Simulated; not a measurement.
All-electron atom: Db III in [Rn] 5f14 6d2 7s1 (the NIST ground configuration). Method: scalar-relativistic Kohn-Sham, TASK exchange with Perdew-Wang LDA correlation, spin-polarised, spherical densities, finite nucleus; open shells are filled with parallel spins first (spin-orbit coupling, left out, can overturn this in heavy ions); meta-GGA in the generalised Kohn-Sham scheme; Fermi nuclear charge, rms radius 5.96 fm (estimated from 0.836 A^(1/3) + 0.57 fm); computed with a radial shooting solver on a logarithmic mesh with Libxc functionals.

Normalised radial functions P(r) = r R(r), r in bohr:

```
   r/bohr * 6p up, o 6p down, + 5f down (the largest magnitude, 1.13, reaches the edge; | marks zero, & curves that meet)
 0.001939                             &
 0.003083                             +&
 0.004904                             +&
 0.007799                             + &
   0.0124                             +  &
  0.01989                             +    &
  0.03163                             +   &
   0.0503                             & +
     0.08                       &     |    +
   0.1272                          &  |           +
   0.2023                             |       *o     +
   0.3244                            &| +
   0.5159        +       o*           |
   0.8206  +                          |         &
    1.305              +              |                       &
    2.076                         +   |          o*
    3.327                            +| &
    5.292                             &
    8.417                             &
```

6p up: eigenvalue -57.209 eV, 4 radial nodes at r = 0.0497, 0.141, 0.317, 0.696 bohr, <r> = 1.42 bohr, 90 % of the charge inside 2.05 bohr. 6p down: eigenvalue -55.780 eV, 4 radial nodes at r = 0.0497, 0.141, 0.317, 0.696 bohr, <r> = 1.38 bohr, 90 % of the charge inside 1.97 bohr. 5f down: eigenvalue -41.439 eV, 1 radial node at r = 0.338 bohr, <r> = 0.888 bohr, 90 % of the charge inside 1.38 bohr.

The calculation behind this took 0.45 s (wall time) on one thread (processor not recorded).
